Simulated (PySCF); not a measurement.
NoF2 at several levels of theory

Computed with PySCF 2.14.0 (density fitting, no spin-orbit coupling) at the geometry relaxed with PBE0:

```xyz
3
NoF2 (singlet)
No    0.0000    0.0000   -0.2802
F     1.6998    0.0000    0.8663
F    -1.6998    0.0000    0.8663
```

```json
{"level": "PBE0", "basis": "No Stuttgart RSC 1997 with ECP60, F def2-SVP", "state": "singlet", "HOMO (eV)": "-6.48", "gap (eV)": "4.63", "charge on No1 (e)": "1.02", "population of f-type functions on No1 (core shells left out)": "13.97", "dipole about the centre of mass (D)": "6.38", "largest force component (eV/Å)": "0.00"}
{"level": "TPSS", "basis": "the same", "state": "singlet", "HOMO (eV)": "-4.15", "gap (eV)": "1.72", "charge on No1 (e)": "0.91", "population of f-type functions on No1 (core shells left out)": "13.91", "dipole about the centre of mass (D)": "5.92", "largest force component (eV/Å)": "0.13"}
{"level": "CAM-B3LYP", "basis": "the same", "state": "singlet", "HOMO (eV)": "-7.90", "gap (eV)": "6.68", "charge on No1 (e)": "0.99", "population of f-type functions on No1 (core shells left out)": "13.96", "dipole about the centre of mass (D)": "6.37", "largest force component (eV/Å)": "0.10"}
```

Charges are Mulliken's, which hang on the basis. The relaxation used the grid (50, 194), these runs (75, 302) or, all-electron (x2c bases, spin-free X2C Hamiltonian), (99, 590).

Q: What does PBE0 with No Stuttgart RSC 1997 with ECP60, F def2-TZVP give here?

A: state singlet, HOMO (eV) -6.72, gap (eV) 4.75, charge on No1 (e) 1.25, population of f-type functions on No1 (core shells left out) 13.97, dipole about the centre of mass (D) 6.80, largest force component (eV/Å) 0.27. Time: 22 s on 2 threads of Arm Neoverse V2, on a shared host, from free ions and atoms.

In the first row's basis the gap widens with exact exchange: 1.7 eV for TPSS (none); 4.6 eV for PBE0 (a fixed share); 6.7 eV for CAM-B3LYP (rising or full at long range).

No other spin state of this charge was computed.
